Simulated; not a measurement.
Values are calculated unless marked as measured or tabulated.
The berkelium ion Bk+ inside a hard spherical wall (all orbitals vanish at R), configuration held at [Rn] 5f9 7s1 and not refilled when levels cross. Code: a radial shooting solver on a logarithmic mesh with Libxc functionals. Model: scalar-relativistic Kohn-Sham, PBEsol, spin-unpolarised, spherical densities, finite nucleus; Fermi nuclear charge, rms radius 5.82 fm (estimated from 0.836 A^(1/3) + 0.57 fm). Eigenvalues in eV, with the zero of energy where the potential of the charges vanishes at infinity; a dash marks a level that is unbound or too diffuse for the functional's potential to be trusted. A positive occupied level is held by the wall or, in an anion where self-interaction has pushed it up, behind a barrier. The pressure on the wall is -dE/dV.

R (bohr)  E (hartree)  kinetic (hartree)    e(6s)    e(6p)    e(5f)   e(7s)  e(6d, empty)  e(7p, empty)  pressure (GPa)
free      -32040.3433          38526.816  -60.924  -30.370  -10.146  -9.225        -6.571        -5.044               0
20        -32040.3433          38526.816  -60.924  -30.370  -10.146  -9.225        -6.571        -5.044        < 0.0001
15        -32040.3433          38526.816  -60.924  -30.370  -10.146  -9.225        -6.571        -5.043        < 0.0001
8         -32040.3403          38526.847  -60.802  -30.252  -10.027  -9.077        -6.427        -4.399           0.134
7         -32040.3333          38526.901  -60.620  -30.078   -9.847  -8.793        -6.198        -3.585           0.572
5         -32040.2329          38527.464  -59.311  -28.869   -8.516  -5.736        -4.251         2.764            12.9
2.5       -32034.1525          38555.132  -35.749   -2.156   18.197  76.045        38.057        113.69            4960
2         -32020.7901          38607.913   -2.928   40.616   50.618  190.25        98.694        249.23           28400
1.5       -31963.1527          38815.459   117.54   194.86   141.37  532.73        292.63        634.61          246000

Time and hardware: 9 timed runs behind this needed 0.21 to 0.27 s of wall time each (median 0.24 s), on one thread (processor not recorded).
